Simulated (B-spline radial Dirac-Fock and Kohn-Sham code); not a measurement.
**Electron momentum distribution of Db⁷⁹⁺: Compton profiles**

System: the Db⁷⁹⁺ ion, 1s2 2s2 2p6 3s2 3p6 3d8 (predicted ground configuration).

Model: the impulse approximation on configuration-average Dirac-Fock orbitals. Program: a B-spline atomic structure program. pz is in atomic units of momentum; subshell profiles are per electron, for a selection of subshells; open shells are spread over both j values by their weights.

```
 pz   J total   J 3p1/2   J 3p3/2   J 3d3/2   J 3d5/2
  0    0.5528    0.0265    0.0304    0.0195    0.0203
1.2    0.5513    0.0265    0.0304    0.0195    0.0203
1.4    0.5508    0.0265    0.0304    0.0195    0.0203
1.6    0.5501    0.0265    0.0304    0.0195    0.0203
1.8    0.5494    0.0265    0.0304    0.0195    0.0203
  2    0.5486    0.0265    0.0304    0.0195    0.0203
2.5    0.5463    0.0265    0.0304    0.0195    0.0203
  3    0.5434    0.0265    0.0303    0.0195    0.0203
  4    0.5361    0.0264    0.0301    0.0195    0.0203
  5    0.5265    0.0262    0.0297    0.0195    0.0203
  7    0.5010    0.0253    0.0282    0.0194    0.0202
 10    0.4484    0.0227    0.0238    0.0191    0.0198
 15    0.3416    0.0153    0.0133    0.0169    0.0173
 20    0.2438   0.00798   0.00549    0.0130    0.0129
 30    0.1233   0.00160   0.00155   0.00540   0.00494
 40   0.06746  0.000988   0.00145   0.00182   0.00153
 60   0.02486  0.000745  0.000622  0.000211  0.000151
100  0.006623  0.000169  6.34e-05  6.98e-06  3.66e-06
```

J(0) = 0.5528. The 3p3/2 subshell gives the largest part, 22 %.

Mean momentum ⟨p⟩ by subshell (a.u.): 1s1/2 148, 2s1/2 52.6, 2p1/2 67.2, 2p3/2 48.6, 3s1/2 26.1, 3p1/2 30.8, 3p3/2 25.4, 3d3/2 30.3, 3d5/2 28.9.

Values without a named source are computed, but for edge energies of neutral atoms, which are taken from tables.
